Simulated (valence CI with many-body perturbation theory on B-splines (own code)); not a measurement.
E1 transitions of Rg¹⁰⁴⁺

Calculated by relativistic CI+MBPT: five valence electrons over a frozen Dirac-Fock core [He], radial functions for each j: 11 s, 11 p, 10 d, 8 f, 5 g, 2 h, with the one-electron correlation potential Σ1 (screened to all orders), the two-electron term Σ2, the three-electron term Σ3, Breit, model QED; selected single and double excitations, second order for the rest, scaled by the run's own slope (own B-spline code, finite nucleus).

No measured spectrum was set against this ion. As an estimate, large intervals hold to a few tenths of a per cent, small ones and those within an open d or f shell to about a per cent. Among the levels kept, up to 5000 cm⁻¹ of a level comes from second order outside the variational space, and about a tenth of that is noise between levels of different J, which matters for small intervals. The start configuration was taken from a lighter ion of the sequence.

Lines 151 to 200 of 600 in falling wavelength, among levels below 2693.0 Ry, chosen from the strongest by gf and those to the six lowest levels. Wavelengths and rates use the calculated energies. Electric multipoles are in the length gauge, E1 and E2 with the static RPA response of the core. Weak lines are less certain than strong ones. Lines between different terms over intervals too small for the method are left out, as are lines whose strength nearly cancels. The highest levels of a list are the least certain.

Levels are named by their leading jj configuration (3d3/2^4 stands for four electrons in 3d with j = 3/2), which in mixed levels can hold well under half, so a name can repeat and another be missing. Letters in brackets count levels of one name in rising energy.

| λ vac (Å) | Upper | Lower | A (s⁻¹) | S (a.u.) with core polarisation | S without |
| --- | --- | --- | --- | --- | --- |
| 9.226 | (2s^2 2p1/2^2 4d3/2) J=3/2 | (2s^2 2p1/2^2 4p1/2) J=1/2 | 2.81e+13 | 4.35e-02 | 4.35e-02 |
| 9.136 | (2s^2 2p1/2^2 4p3/2) J=3/2 | (2s^2 2p1/2^2 4s) J=1/2 | 2.99e+13 | 4.50e-02 | 4.50e-02 |
| 8.607 | (2s^2 2p1/2^2 6g9/2) J=9/2 | (2s 2p1/2^2 2p3/2 3d5/2) J=7/2 [b] | 2.01e+11 | 6.32e-04 | 6.32e-04 |
| 8.504 | (2s 2p1/2^2 2p3/2 3s) J=3/2 [a] | (2s^2 2p1/2^2 4s) J=1/2 | 2.25e+12 | 2.74e-03 | 2.74e-03 |
| 7.938 | (2s^2 2p1/2^2 6p1/2) J=1/2 | (2s^2 2p1/2^2 5d3/2) J=3/2 | 3.52e+13 | 1.74e-02 | 1.74e-02 |
| 7.899 | (2s^2 2p1/2^2 6s) J=1/2 | (2s^2 2p1/2^2 5p3/2) J=3/2 | 6.66e+13 | 3.24e-02 | 3.24e-02 |
| 7.874 | (2s^2 2p1/2^2 6p1/2) J=1/2 | (2s^2 2p1/2 2p3/2 3d5/2) J=3/2 [b] | 7.99e+12 | 3.85e-03 | 3.85e-03 |
| 6.933 | (2s^2 2p1/2^2 6p3/2) J=3/2 | (2s^2 2p1/2^2 5d5/2) J=5/2 | 1.83e+13 | 1.20e-02 | 1.20e-02 |
| 6.932 | (2s^2 2p1/2^2 6d3/2) J=3/2 | (2s^2 2p1/2^2 5f5/2) J=5/2 | 8.51e+12 | 5.59e-03 | 5.59e-03 |
| 6.843 | (2s^2 2p1/2^2 6d5/2) J=5/2 | (2s^2 2p1/2^2 5f7/2) J=7/2 | 6.24e+12 | 5.92e-03 | 5.92e-03 |
| 6.827 | (2s^2 2p1/2^2 6f5/2) J=5/2 | (2s^2 2p1/2^2 5g7/2) J=7/2 | 1.93e+12 | 1.82e-03 | 1.82e-03 |
| 6.826 | (2s^2 2p1/2^2 6f7/2) J=7/2 | (2s^2 2p1/2^2 5g9/2) J=9/2 | 1.65e+12 | 2.08e-03 | 2.08e-03 |
| 6.745 | (2s^2 2p1/2^2 6h9/2) J=9/2 | (2s^2 2p1/2^2 5g9/2) J=9/2 | 4.36e+12 | 6.61e-03 | 6.61e-03 |
| 6.695 | (2s^2 2p1/2^2 6h11/2) J=11/2 | (2s^2 2p1/2^2 5g9/2) J=9/2 | 2.00e+14 | 3.55e-01 | 3.55e-01 |
| 6.684 | (2s^2 2p1/2^2 6g7/2) J=7/2 | (2s^2 2p1/2^2 5f7/2) J=7/2 | 4.82e+12 | 5.69e-03 | 5.69e-03 |
| 6.629 | (2s^2 2p1/2^2 6d5/2) J=5/2 | (2s^2 2p1/2^2 5f5/2) J=5/2 | 2.47e+11 | 2.13e-04 | 2.13e-04 |
| 6.615 | (2s^2 2p1/2^2 6h9/2) J=9/2 | (2s^2 2p1/2^2 5g7/2) J=7/2 | 1.99e+14 | 2.84e-01 | 2.84e-01 |
| 6.609 | (2s^2 2p1/2^2 6g9/2) J=9/2 | (2s^2 2p1/2^2 5f7/2) J=7/2 | 1.34e+14 | 1.92e-01 | 1.92e-01 |
| 6.559 | (2s^2 2p1/2^2 6f5/2) J=5/2 | (2s^2 2p1/2^2 5d5/2) J=5/2 | 6.08e+12 | 5.08e-03 | 5.08e-03 |
| 6.479 | (2s^2 2p1/2^2 6g7/2) J=7/2 | (2s^2 2p1/2^2 5f5/2) J=5/2 | 1.28e+14 | 1.38e-01 | 1.38e-01 |
| 6.435 | (2s^2 2p1/2^2 6f7/2) J=7/2 | (2s^2 2p1/2^2 5d5/2) J=5/2 | 8.63e+13 | 9.08e-02 | 9.08e-02 |
| 6.432 | (2s^2 2p1/2^2 6p3/2) J=3/2 | (2s^2 2p1/2^2 5d3/2) J=3/2 | 1.16e+12 | 6.08e-04 | 6.08e-04 |
| 6.296 | (2s^2 2p1/2^2 6d3/2) J=3/2 | (2s^2 2p1/2^2 5p3/2) J=3/2 | 9.92e+12 | 4.89e-03 | 4.89e-03 |
| 6.109 | (2s^2 2p1/2^2 6f5/2) J=5/2 | (2s^2 2p1/2^2 5d3/2) J=3/2 | 6.38e+13 | 4.31e-02 | 4.31e-02 |
| 6.075 | (2s^2 2p1/2^2 6g7/2) J=7/2 | (2s 2p1/2^2 2p3/2 3d3/2) J=5/2 [b] | 3.37e+12 | 2.98e-03 | 2.98e-03 |
| 6.071 | (2s^2 2p1/2^2 6f5/2) J=5/2 | (2s^2 2p1/2 2p3/2 3d5/2) J=3/2 [b] | 1.45e+13 | 9.58e-03 | 9.58e-03 |
| 6.045 | (2s^2 2p1/2^2 6d5/2) J=5/2 | (2s^2 2p1/2^2 5p3/2) J=3/2 | 4.71e+13 | 3.08e-02 | 3.08e-02 |
| 5.601 | (2s^2 2p1/2^2 6s) J=1/2 | (2s^2 2p1/2^2 5p1/2) J=1/2 | 1.62e+13 | 2.81e-03 | 2.81e-03 |
| 5.465 | (2s^2 2p1/2^2 6p1/2) J=1/2 | (2s^2 2p1/2^2 5s) J=1/2 | 4.06e+13 | 6.54e-03 | 6.54e-03 |
| 4.745 | (2s^2 2p1/2^2 6d3/2) J=3/2 | (2s^2 2p1/2^2 5p1/2) J=1/2 | 1.27e+13 | 2.68e-03 | 2.68e-03 |
| 4.706 | (2s^2 2p1/2^2 6p3/2) J=3/2 | (2s^2 2p1/2^2 5s) J=1/2 | 3.33e+12 | 6.86e-04 | 6.86e-04 |
| 4.523 | (2s^2 2p1/2 2p3/2 3d3/2) J=5/2 [b] | (2s 2p1/2^2 2p3/2 3s) J=3/2 [b] | 6.05e+11 | 1.66e-04 | 1.66e-04 |
| 4.361 | (2s^2 2p1/2^2 5s) J=1/2 | (2s 2p1/2^2 2p3/2 3s) J=3/2 [a] | 1.02e+13 | 8.33e-04 | 8.33e-04 |
| 4.316 | (2s^2 2p1/2^2 7p1/2) J=1/2 | (2s^2 2p1/2^2 5d3/2) J=3/2 | 1.73e+13 | 1.38e-03 | 1.38e-03 |
| 4.302 | (2s^2 2p1/2 2p3/2 3d3/2) J=5/2 [b] | (2s 2p1/2^2 2p3/2 3s) J=3/2 [a] | 5.86e+11 | 1.38e-04 | 1.38e-04 |
| 4.297 | (2s^2 2p1/2^2 7p1/2) J=1/2 | (2s^2 2p1/2 2p3/2 3d5/2) J=3/2 [b] | 3.94e+12 | 3.08e-04 | 3.08e-04 |
| 4.293 | (2s^2 2p1/2^2 7s) J=1/2 | (2s^2 2p1/2^2 5p3/2) J=3/2 | 3.38e+13 | 2.64e-03 | 2.64e-03 |
| 4.293 | (2s^2 2p1/2 2p3/2 3d3/2) J=3/2 [b] | (2s 2p1/2^2 2p3/2 3s) J=3/2 [a] | 8.69e+11 | 1.36e-04 | 1.36e-04 |
| 4.245 | (2s^2 2p1/2^2 5p1/2) J=1/2 | (2s^2 2p1/2^2 4d3/2) J=3/2 | 9.42e+13 | 7.11e-03 | 7.11e-03 |
| 4.211 | (2s^2 2p1/2^2 5s) J=1/2 | (2s^2 2p1/2^2 4p3/2) J=3/2 | 1.59e+14 | 1.17e-02 | 1.17e-02 |
| 4.157 | (2s^2 2p1/2 2p3/2 3d3/2) J=5/2 [b] | (2s^2 2p1/2^2 4p3/2) J=3/2 | 6.78e+11 | 1.44e-04 | 1.44e-04 |
| 3.975 | (2s 2p1/2^2 2p3/2 3p3/2) J=3/2 [a] | (2s 2p1/2^2 2p3/2 3s) J=3/2 [b] | 1.89e+12 | 2.35e-04 | 2.35e-04 |
| 3.941 | (2s 2p1/2^2 2p3/2 3p3/2) J=3/2 [a] | (2s 2p1/2^2 2p3/2 3s) J=1/2 | 1.46e+12 | 1.77e-04 | 1.77e-04 |
| 3.936 | (2s 2p1/2^2 2p3/2 3p3/2) J=5/2 [a] | (2s 2p1/2^2 2p3/2 3s) J=3/2 [b] | 7.53e+12 | 1.36e-03 | 1.36e-03 |
| 3.919 | (2s 2p1/2^2 2p3/2 3p3/2) J=1/2 [a] | (2s 2p1/2^2 2p3/2 3s) J=3/2 [b] | 1.43e+13 | 8.49e-04 | 8.50e-04 |
| 3.916 | (2s^2 2p1/2^2 5s) J=1/2 | (2s^2 2p1/2 2p3/2 3p1/2) J=3/2 [b] | 2.63e+12 | 1.56e-04 | 1.56e-04 |
| 3.902 | (2s^2 2p1/2 2p3/2 3d3/2) J=3/2 [a] | (2s^2 2p1/2 2p3/2 3p1/2) J=3/2 [b] | 8.61e+12 | 1.01e-03 | 1.01e-03 |
| 3.886 | (2s 2p1/2^2 2p3/2 3p3/2) J=1/2 [a] | (2s 2p1/2^2 2p3/2 3s) J=1/2 | 1.04e+13 | 6.03e-04 | 6.03e-04 |
| 3.881 | (2s^2 2p1/2 2p3/2 3d3/2) J=1/2 [a] | (2s^2 2p1/2 2p3/2 3p1/2) J=3/2 [b] | 4.76e+12 | 2.75e-04 | 2.75e-04 |
| 3.869 | (2s^2 2p1/2 2p3/2 3d3/2) J=5/2 [b] | (2s^2 2p1/2 2p3/2 3p1/2) J=3/2 [b] | 5.45e+13 | 9.34e-03 | 9.34e-03 |

Timing: the run behind this needed 84 s on one thread of Arm Neoverse V1. The host was shared with other jobs, which can slow a run.
